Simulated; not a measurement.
H3AlN, SMILES `[NH2][AlH-]` (charge -1, multiplicity 3).

Cartesian coordinates (Å):
SMILES: [AlH-][NH2]
```xyz
5

N     -0.6949     0.1902     0.1036
Al     0.9577    -0.5137    -0.4042
H     -1.1998     0.7253    -0.5901
H     -1.3522    -0.4450     0.5360
H      2.2892     0.0432     0.3547
```
Charge -1, spin multiplicity 3.

Question: Give the CASSCF energy, the corrected energy and the weight of the reference for frozen-core fic-MRCISD+Q@CASSCF(2e,2o)/aug-cc-pVTZ // PBE0-D3(BJ)/def2-TZVPD.

Answer: 
* **CASSCF energy**: -298.1231 Ha (equal to the ROHF energy: a triplet in this active space is a single configuration, with both orbitals singly occupied)
* **corrected energy**: -298.4474 Ha
* **weight of the reference**: 0.905
